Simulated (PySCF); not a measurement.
How methods differ on the ionisation energy of Cf⁶¹⁺

Cf⁶¹⁺ [Kr] 4d1 (2D) → Cf⁶²⁺ [Kr] (1S), as a difference of total energies. Computed with PySCF 2.14 in an uncontracted even-tempered set (18 s from 9.5 bohr⁻², ratio 2.5; 14 p from 12 bohr⁻², ratio 2.5; 8 d from 12 bohr⁻², ratio 2.5; 4 f from 50 bohr⁻², ratio 2.7; 3 g from 75 bohr⁻², ratio 2.7), with the spin-free X2C one-electron Hamiltonian (Gaussian nucleus). The calculations carry no spin-orbit coupling.

```
   method  ionisation energy (eV)
      UHF                  3949.1
BHandHLYP                  3951.7
     BP86                  3953.1
```

Breit and QED terms and the two-electron picture change are absent.

The reference lies between the lowest fine-structure levels, while these numbers refer to the centres of the terms.

For comparison: 3998 ± 12 eV (theoretical estimate listed by NIST; NIST Atomic Spectra Database, ionization energies).
